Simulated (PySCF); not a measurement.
Isomers of C8H15P.

All values: PBE0/pcSseg-1 (PySCF) at GFN2-xTB geometries, gas phase, one conformer each.

Task: Rank by dipole moment, highest first.
A. `[CH2:1]=[C:2]([CH3:3])[P@:4](=[CH2:5])([CH3:6])/[CH:7]=[CH:8]\[CH3:9]` with C1–C2–P4–C5 92°, C2–P4–C7–C8 53°
B. `[CH3:1][CH:2]([CH3:3])[C:4]1=[CH:5][P:6]([CH3:7])[CH2:8][CH2:9]1` with C1–C2–C4–C5 14°, C4–C5–P6–C7 -89°, C5–P6–C8–C9 -19°, P6–C8–C9–C4 23°, C2–C4–C9–C8 165°
C. `[C@H]12CC[P@](C2)(=CC)CC1`
D. `[CH3:1][C:2]([CH3:3])([CH3:4])[P:5]1[CH2:6][CH:7]=[CH:8][CH2:9]1` with C2–P5–C6–C7 88°, P5–C6–C7–C8 11°, C7–C8–C9–P5 -11°, C2–P5–C9–C8 -88°
E. `[CH:1]#[C:2][P:3]([CH:4]([CH3:5])[CH3:6])[CH:7]([CH3:8])[CH3:9]` with C2–P3–C4–C5 -52°, C2–P3–C7–C8 -72°

Result: A (3.63 D), C (3.08 D), B (1.95 D), E (1.41 D), D (1.21 D).

Task: Rank by the lowest Hirshfeld charge on any atom, highest value first.
A. `CC1=C(C(C)(C)C)P1C`
B. `[CH3:1][CH2:2][CH2:3][P:4]1[CH2:5][CH2:6][CH:7]=[C:8]1[CH3:9]` with C1–C2–C3–P4 63°, C2–C3–P4–C5 83°, C3–P4–C5–C6 82°, P4–C5–C6–C7 17°, C5–C6–C7–C8 -12°, C3–P4–C8–C7 -91°
C. `[CH3:1][CH:2]([CH3:3])[C:4]1=[CH:5][P:6]([CH3:7])[CH2:8][CH2:9]1` with C1–C2–C4–C5 14°, C4–C5–P6–C7 -89°, C5–P6–C8–C9 -19°, P6–C8–C9–C4 23°, C2–C4–C9–C8 165°
D. `C1C[C@H]2CC[P@@]1(C2)=CC`
E. `[CH2:1]=[C:2]([CH3:3])[P@:4](=[CH2:5])([CH3:6])/[CH:7]=[CH:8]\[CH3:9]` with C1–C2–P4–C5 92°, C2–P4–C7–C8 53°

Result: B (-0.124 e), C (-0.173 e), A (-0.187 e), D (-0.246 e), E (-0.327 e).

Task: Rank by the highest Hirshfeld charge on any atom, highest value first.
A. `[CH3:1][CH:2]([CH3:3])[C:4]1=[CH:5][P:6]([CH3:7])[CH2:8][CH2:9]1` with C1–C2–C4–C5 14°, C4–C5–P6–C7 -89°, C5–P6–C8–C9 -19°, P6–C8–C9–C4 23°, C2–C4–C9–C8 165°
B. `[CH2:1]=[C:2]([CH3:3])[P@:4](=[CH2:5])([CH3:6])/[CH:7]=[CH:8]\[CH3:9]` with C1–C2–P4–C5 92°, C2–P4–C7–C8 53°
C. `CC1=C(C(C)(C)C)P1C`
D. `[CH:1]#[C:2][P:3]([CH:4]([CH3:5])[CH3:6])[CH:7]([CH3:8])[CH3:9]` with C2–P3–C4–C5 -52°, C2–P3–C7–C8 -72°
E. `CC=[P@]12CC[C@H](CC1)C2`
F. `[CH3:1][CH2:2][CH2:3][P:4]1[CH2:5][CH:6]=[C:7]([CH3:8])[CH2:9]1` with C1–C2–C3–P4 -178°, C2–C3–P4–C5 -174°, C3–P4–C5–C6 81°, P4–C5–C6–C7 14°, C6–C7–C9–P4 -14°, C3–P4–C9–C7 -79°

Result: B (+0.363 e), E (+0.350 e), D (+0.186 e), F (+0.141 e), A (+0.131 e), C (+0.076 e).

All values together:

```csv
SMILES,μ (D),HOMO (eV),LUMO (eV),lowest IAO charge (e),highest IAO charge (e),lowest Hirshfeld charge (e),highest Hirshfeld charge (e)
CC=[P@]12CC[C@H](CC1)C2,3.08,-4.75,0.84,-0.698 (C),+1.104 (P),-0.246 (C),+0.350 (P)
CC(C)C1=CP(C)CC1,1.95,-6.24,0.07,-0.610 (C),+0.486 (P),-0.173 (C),+0.131 (P)
C=C(C)[P@](=C)(C)/C=C\C,3.63,-5.08,-0.47,-0.909 (C),+1.181 (P),-0.327 (C),+0.363 (P)
CCCP1CCC=C1C,1.31,-6.21,0.36,-0.439 (C),+0.452 (P),-0.124 (C),+0.150 (P)
C#CP(C(C)C)C(C)C,1.41,-6.60,0.19,-0.417 (C),+0.514 (P),-0.124 (C),+0.186 (P)
CCCP1CC=C(C)C1,1.42,-6.50,0.56,-0.448 (C),+0.462 (P),-0.119 (C),+0.141 (P)
C#CP(CCC)CCC,1.24,-6.70,0.15,-0.422 (C),+0.543 (P),-0.116 (C),+0.187 (P)
CC1=C(C(C)(C)C)P1C,1.92,-6.15,0.45,-0.627 (C),+0.372 (P),-0.187 (C),+0.076 (P)
CC1CP(C2CCC2)C1,1.45,-6.33,0.82,-0.442 (C),+0.440 (P),-0.120 (C),+0.141 (P)
CC(C)(C)P1CC=CC1,1.21,-6.44,0.45,-0.446 (C),+0.436 (P),-0.126 (C),+0.149 (P)
```

Conformers: `[CH3:1][CH:2]([CH3:3])[C:4]1=[CH:5][P:6]([CH3:7])[CH2:8][CH2:9]1` with C1–C2–C4–C5 14°, C4–C5–P6–C7 -89°, C5–P6–C8–C9 -19°, P6–C8–C9–C4 23°, C2–C4–C9–C8 165°; `[CH2:1]=[C:2]([CH3:3])[P@:4](=[CH2:5])([CH3:6])/[CH:7]=[CH:8]\[CH3:9]` with C1–C2–P4–C5 92°, C2–P4–C7–C8 53°; `[CH3:1][CH2:2][CH2:3][P:4]1[CH2:5][CH2:6][CH:7]=[C:8]1[CH3:9]` with C1–C2–C3–P4 63°, C2–C3–P4–C5 83°, C3–P4–C5–C6 82°, P4–C5–C6–C7 17°, C5–C6–C7–C8 -12°, C3–P4–C8–C7 -91°; `[CH:1]#[C:2][P:3]([CH:4]([CH3:5])[CH3:6])[CH:7]([CH3:8])[CH3:9]` with C2–P3–C4–C5 -52°, C2–P3–C7–C8 -72°; `[CH3:1][CH2:2][CH2:3][P:4]1[CH2:5][CH:6]=[C:7]([CH3:8])[CH2:9]1` with C1–C2–C3–P4 -178°, C2–C3–P4–C5 -174°, C3–P4–C5–C6 81°, P4–C5–C6–C7 14°, C6–C7–C9–P4 -14°, C3–P4–C9–C7 -79°; `[CH:1]#[C:2][P:3]([CH2:4][CH2:5][CH3:6])[CH2:7][CH2:8][CH3:9]` with C2–P3–C4–C5 73°, P3–C4–C5–C6 179°, C2–P3–C7–C8 -73°, P3–C7–C8–C9 -178°; `[CH3:1][CH:2]1[CH2:3][P:4]([CH:5]2[CH2:6][CH2:7][CH2:8]2)[CH2:9]1` with C3–P4–C5–C6 169°, C1–C2–C3–P4 -135°, C2–C3–P4–C5 -85°, P4–C5–C6–C7 100°, C5–C6–C7–C8 13°; `[CH3:1][C:2]([CH3:3])([CH3:4])[P:5]1[CH2:6][CH:7]=[CH:8][CH2:9]1` with C2–P5–C6–C7 88°, P5–C6–C7–C8 11°, C7–C8–C9–P5 -11°, C2–P5–C9–C8 -88°.

Time and hardware: 10 timed runs behind this (PBE0/pcSseg-1 NMR shielding; inputs of 24 atoms) took 45 s to 2.7 min of wall time each (median 73 s), on one thread of various Arm Neoverse processors (where recorded). Some hosts were shared with other jobs.
